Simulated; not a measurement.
Total energies of ReO3(CH3) (CH3O3Re) from the program at PBE-D4/def2-TZVPD, gas phase (1 Eh = 27.2114 eV = 2625.5 kJ/mol). The reference geometry is relaxed at PBE0-D4/def2-SVP.

```
atom   x (Å)   y (Å)   z (Å)
 Re1   0.234   0.953  -0.172
  O2  -1.148   1.656  -0.860
  O3   0.624   1.617   1.341
  O4   1.555   0.923  -1.236
  C5  -0.253  -1.028   0.185
  H6  -1.112  -1.071   0.873
  H7   0.612  -1.536   0.638
  H8  -0.513  -1.513  -0.768
```

```tsv
state	geometry	energy (Eh)
charge 0 singlet	reference	-343.92125
charge -1 doublet	reference	-343.94113
charge -1 doublet	relaxed at PBE0-D4/def2-SVPD	-343.96357
free Re atom (sextet)	–	-78.20508
free O atom (triplet)	–	-75.01069
free C atom (triplet)	–	-37.79605
free H atom (doublet)	–	-0.49962
```

In the def2 sets Re takes a core potential; there is no spin–orbit coupling.

Q: Work out the vertical electron affinity, to the doublet.

A: E(charge 0 singlet) − E(charge -1 doublet) = -343.92125 − (-343.94113) = 0.01988 Eh = 0.54 eV.

Q: How much does the charge -1 doublet relax, and what is the adiabatic electron affinity?

A: Relaxation: -343.94113 − (-343.96357) = 0.02244 Eh = 0.61 eV. Adiabatic electron affinity: 0.04232 Eh = 1.15 eV, without zero-point energy. 

Q: What is the binding energy per atom against free atoms?

A: Atoms: 1 × (-78.20508) + 3 × (-75.01069) + 1 × (-37.79605) + 3 × (-0.49962) = -342.53206 Eh. Binding: -342.53206 − (-343.92125) = 1.38919 Eh = 37.80 eV, or 4.73 eV for each of 8 atoms (no zero-point energy, no counterpoise term).

At PBE-D4/def2-TZVPD the highest occupied level of the charge -1 doublet lies above zero (up to 2.58 eV). By energy differences its removal costs 0.54 eV (vertical, to the charge 0 singlet, at PBE-D4/def2-TZVPD); a positive level beside a positive removal energy at the same level points to self-interaction error. At PBE-D4/def2-TZVPD the highest occupied level of the relaxed charge -1 doublet lies above zero (up to 1.67 eV). By energy differences its removal costs 1.15 eV (each at its own geometry, to the charge 0 singlet, at PBE-D4/def2-TZVPD); the vertical value is larger still, so the positive level points to self-interaction error. At PBE-D4/def2-TZVPD the gap within one spin of the charge -1 doublet nearly closes, so an electron or hole may be smeared out by delocalisation error.

Run times: 3 timed runs behind this (PBE-D4/def2-TZVPD single point; inputs of 8 atoms) needed 2.7 to 14 s of wall time each, on 4 threads of Arm Neoverse V1. Launch command: `dft run in.yaml --threads 4 --pin off --events-out ev --progress --plain --max-ram 3916MiB`. The hosts were shared with other jobs. The program was a development build.
